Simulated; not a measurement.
Task: Charge is removed step by step from the 3p down level of the actinium ion Ac2+, starting from [Ne] 3s2 3p(up 3, down 3) 3d10 4s2 4p6 4d10 4f14 5s2 5p6 5d10 6s2 6p6 7s1. Method: scalar-relativistic Kohn-Sham, PBEsol, spin-polarised, spherical densities, point nucleus; open shells are filled with parallel spins first (spin-orbit coupling, left out, can overturn this in heavy ions); computed with a radial shooting solver on a logarithmic mesh with Libxc functionals. At the starting occupation the eigenvalue is -4055.5 eV. Estimate the energy to remove one whole electron from this level, the eigenvalue at the end, and how far E(n) bends from a straight line.

Result: Delta-SCF 4087.9 eV; final eigenvalue -4137.9 eV; the deviation from the straight line is -10.305 eV at 0.5 electron removed, the largest on the grid computed. Slater's transition state (half an electron removed) gives 4096.5 eV. Integrating minus the eigenvalue over the occupation (Janak's theorem) gives 4096.6 eV. In this scalar-relativistic scheme the density is built from large components alone, so the theorem holds only approximately. The mean slope of the eigenvalue, de/dn, is 82.4 eV per electron.

Run times: 5 timed runs behind this took 0.27 to 0.28 s of wall time each (median 0.28 s), on one thread (processor not recorded).
